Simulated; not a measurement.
All-electron atom: Fm21+ in [Xe] 4f14 5d10 6s1 (the NIST ground configuration). All-electron calculation, Dirac Kohn-Sham, relativistic LDA (MacDonald-Vosko exchange, VWN5 correlation), spin-unpolarised, spherical densities, finite nucleus; Fermi nuclear charge, rms radius 5.89 fm (estimated from 0.836 A^(1/3) + 0.57 fm). Program: a radial shooting solver on a logarithmic mesh with Libxc functionals.

Spin-orbit splittings of the eigenvalues, e(l+1/2) - e(l-1/2), with zeta = 2 splitting/(2l+1) and mean radii in bohr:

shell  occ.  splitting (eV)  zeta (eV)  <r> j=l-1/2  <r> j=l+1/2
2p        6            5745       3830      0.03975      0.05106
3p        6            1355      903.3       0.1213       0.1415
3d       10           262.2      104.9       0.1213       0.1272
4p        6           370.5      247.0       0.2764       0.3147
4d       10           66.46      26.59       0.3077       0.3186
4f       14           18.70      5.343       0.2999       0.3051
5p        6           103.7      69.15       0.5706       0.6396
5d       10           17.12      6.847       0.6763       0.6958
6p        0           36.39      24.26        1.051        1.147

The calculation behind this took 0.16 s (wall time) on one thread (processor not recorded).
